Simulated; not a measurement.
(Me2Al-mu-Cl)2 (C₄H₁₂Al₂Cl₂). Charge 0, multiplicity 3. Geometry r2SCAN-D4/def2-SVP, that of the neutral singlet; atoms count from 1.

```csv
atom,x (Å),y (Å),z (Å)
Al1,0.3074,-0.5423,-1.5344
C2,-1.2343,-1.2074,-2.5150
C3,2.1559,-0.4349,-2.1277
Cl4,0.2854,-1.5117,0.5916
Al5,-0.3030,0.5440,1.5347
C6,1.2299,1.2139,2.5256
C7,-2.1546,0.4278,2.1167
Cl8,-0.2701,1.5160,-0.5900
H9,-1.4000,-0.6343,-3.4438
H10,-2.1633,-1.1484,-1.9243
H11,-1.1007,-2.2627,-2.8104
H12,2.2553,0.1966,-3.0277
H13,2.8190,-0.0107,-1.3557
H14,2.5543,-1.4304,-2.3904
H15,1.3872,0.6465,3.4594
H16,1.0935,2.2710,2.8134
H17,2.1642,1.1516,1.9436
H18,-2.2582,-0.2209,3.0040
H19,-2.5541,1.4181,2.3966
H20,-2.8141,0.0182,1.3338
```

At PBE0-D4/def2-TZVP a singlet of charge 0 lies 6.60 eV below the triplet at the same geometry.

Question: Estimate the Mulliken populations from the PBE0/def2-TZVP orbitals of the program.

Answer: 
```tsv
atom	charge (e)	spin (α − β)
Al1	0.34	0.45
C2	-0.54	0.12
C3	-0.54	0.12
Cl4	-0.17	0.05
Al5	0.18	0.72
C6	-0.50	0.22
C7	-0.50	0.22
Cl8	-0.17	0.06
H9	0.15	0.00
H10	0.15	0.00
H11	0.15	0.00
H12	0.15	0.00
H13	0.15	0.00
H14	0.15	0.00
H15	0.17	0.00
H16	0.17	0.00
H17	0.16	0.00
H18	0.17	0.01
H19	0.17	0.00
H20	0.16	0.00
```
Mulliken values and Mayer orders depend strongly on the basis.

Question: Where does the spin sit?

Answer: Summed by element: Al 1.17, C 0.68, Cl 0.11, H 0.04, of 2 unpaired in all. Largest on single atoms: Al5 0.72, Al1 0.45, C7 0.22.

Question: And the Mayer bond orders between bonded heavy atoms (over 0.3)?

Answer: Al1–C2 0.90 (1.94 Å); Al1–C3 0.90 (1.94 Å); Al1–Cl4 0.63 (2.34 Å); Al1–Cl8 0.63 (2.34 Å); Cl4–Al5 0.64 (2.34 Å); Al5–C6 0.83 (1.94 Å); Al5–C7 0.83 (1.94 Å); Al5–Cl8 0.64 (2.34 Å). Values over 0.3 also appear between atoms too far apart for a bond (Al1–Al5 0.44 at 3.31 Å); they arise where an orbital or an unpaired electron spreads over both atoms.
